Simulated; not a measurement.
Reactions of C2H6FNO, SMILES `NCOCF`.

Program: an electronic-structure code. Geometries: PBE0-D4/def2-TZVP. ΔE: electronic, gas phase. CCSD(T)/CBS adds triple-zeta CCSD(T) − MP2 to the extrapolated MP2 energy (def2 sets, frozen cores). This one scheme is used for every species, atoms too. Functionals use def2-TZVPP. Open shells (•) are unrestricted, without spin–orbit coupling. Spin–orbit coupling would lower the free atoms: a little for C, F, O. Each species was taken in one conformer, which may not be the lowest.

```
                                 reaction  ωB97X-V (eV)  PBE0-D4 (eV)  r2SCAN-D4 (eV)  PBE-D4 (eV)
     `NCOCF` → 2 C• + F• + 6 H• + N• + O•         43.00         42.97           42.84        44.16
              `NCOCF` + H₂ → `COCN` + H–F         -0.55         -0.63           -0.53        -0.56
        `NCOCF` + `CCl` → `FCOCCCl` + NH₃         -0.14         -0.14           -0.14        -0.13
           `NCOCF` → `[CH2]N`• + `[O]CF`•          3.70          3.56            3.38         3.50
        `NCOCF` + `C#N` → `N#CCOCF` + NH₃         -0.16         -0.21           -0.19        -0.20
                      `NCOCF` → `CNC(O)F`         -0.27         -0.29           -0.28        -0.25
            `NCOCF` + NH₃ → `NCOCN` + H–F          0.07          0.01            0.09         0.05
    `NCOCF` + propane → `CC(C)CN` + `OCF`         -0.10         -0.13           -0.08        -0.10
`NCOCF` + `CCN(C)C` → `CN(C)CCCN` + `OCF`         -0.08         -0.12           -0.06        -0.09
```

Problem. Give the CCSD(T)/CBS values in the same order. (Best estimate.)

Solution. Computed: 42.85, -0.70, -0.20, 3.89, -0.18, -0.29, -0.03, -0.18, -0.14 eV.

Largest T1 diagnostic: 0.021, for `[O]CF`•.

Wall-clock times of runs on species here (2 to 21 atoms): PBE-D4/def2-TZVPP single point (18 runs), 0.1 to 12 s each on 2 to 4 threads, plus one NVIDIA H100 GPU for one of the runs; PBE0-D4/def2-TZVP vibrational analysis (12 runs), 0.15 s to 4.1 min each on 2 to 4 threads, plus one NVIDIA H100 GPU for one of the runs. They ran on various AMD EPYC, Arm Neoverse and Intel Xeon processors (where recorded). Some hosts and some GPUs were shared, and the program was a development build.
